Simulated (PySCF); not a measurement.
Work out the structure from these simulated measurements.

Elements present: C, H, N, O and S. Monoisotopic mass: 157.9917 u (electron mass counted); charge -1.

| Property | Result |
| --- | --- |
| Rotational structure | rotational constants A, B, C: 2.743, 0.860, 0.751 GHz [PBE0-D3(BJ)/def2-SVP] |
| Valence photoelectron | vertical electron detachment energy: 4.65 eV [ΔSCF PBE0/def2-SVPD] |
| Polarisability | 100.9 au [PBE0/def2-SVPD] |
| 13C NMR | chemical shifts (computed TMS as zero) by class: 181.6 (1 C), 152.1 (1 C), 137.2 (1 C), 125.9 (1 C), 121.9 (1 C) ppm [GIAO PBE0/pcSseg-1] |
| 1H NMR | chemical shifts (computed TMS as zero) by class: 8.34 (1 H), 8.33 (1 H), 7.21 (1 H), 6.41 (1 H) ppm [GIAO PBE0/pcSseg-1] |
| Triplet | lowest triplet excitation (Tamm–Dancoff): 3.74 eV [TDA PBE0/def2-SVPD] |
| NMR, other nuclei | isotropic shieldings of nuclei other than C and H, by class: -94 (1 N), 100 (3 O), 181 (1 S) ppm [GIAO PBE0/pcSseg-1] |

Electronic properties: PySCF, gas phase, density fitting. Levels stand in brackets. Isolated species at its PBE0-D3(BJ)/def2-SVP geometry, gas phase. The geometry's basis has no diffuse functions, a weakness for an anion. No diffuse functions stand in pcSseg-1, which bears on an anion's orbital energies. NMR values are class means; diastereotopic atoms form classes of their own.

**Question.** Which formula fits the mass and the elements?

**Answer.** C5H4NO3S (calculated 157.9917). No other formula that holds each of these elements comes within 0.0003 u with a fitting electron parity and a possible valence count.

**Question.** What is the compound? Reason from the data.

**Answer.** Numbering: `[O:1]=[S:2](=[O:3])([O-:4])[c:5]1[cH:6][cH:7][cH:8][cH:9][n:10]1`. 5 carbons fall into 5 classes; from least to most shielded: substituted aromatic carbon [C5] (181.6 ppm), aromatic CH next to a ring nitrogen [C9] (152.1 ppm), aromatic CH carbon [C7] (137.2 ppm), aromatic CH carbon [C6] (125.9 ppm), aromatic CH carbon [C8] (121.9 ppm). Hydrogen classes from least to most shielded: 1 H on an aromatic CH next to a ring nitrogen, C9 (8.34 ppm), 1 H on an aromatic CH carbon, C6 (8.33 ppm), 1 H on an aromatic CH carbon, C7 (7.21 ppm), 1 H on an aromatic CH carbon, C8 (6.41 ppm). The other shieldings belong to: -94 ppm, pyridine-type nitrogen [N10]; 100 ppm, oxygen bonded to S [O1/O3/O4]; 181 ppm, sulfonyl sulfur [S2]. The first electron is taken from the HOMO, whose largest Löwdin shares are 0.33 on each of 3 atoms of one kind (oxygen bonded to S). The optimised geometry has point group Cs and is an asymmetric top. Structure: `O=S(=O)([O-])c1ccccn1`. The assignments are read from this structure; whether some other isomer fits the data as well wasn't checked.

Conformer computed: `[O:1]=[S:2](=[O:3])([O-:4])[c:5]1[cH:6][cH:7][cH:8][cH:9][n:10]1`: O1–S2–C5–C6 -119°.

Wall time of the runs with 14 atoms in the input: PBE0/pcSseg-1 NMR shielding, 29 s; PBE0-D3(BJ)/def2-SVP geometry optimisation, 2.1 min; TDDFT PBE0/def2-SVPD, 3.6 min. They ran on one thread (processor not recorded). The times give a sense of scale, and aren't a controlled comparison.
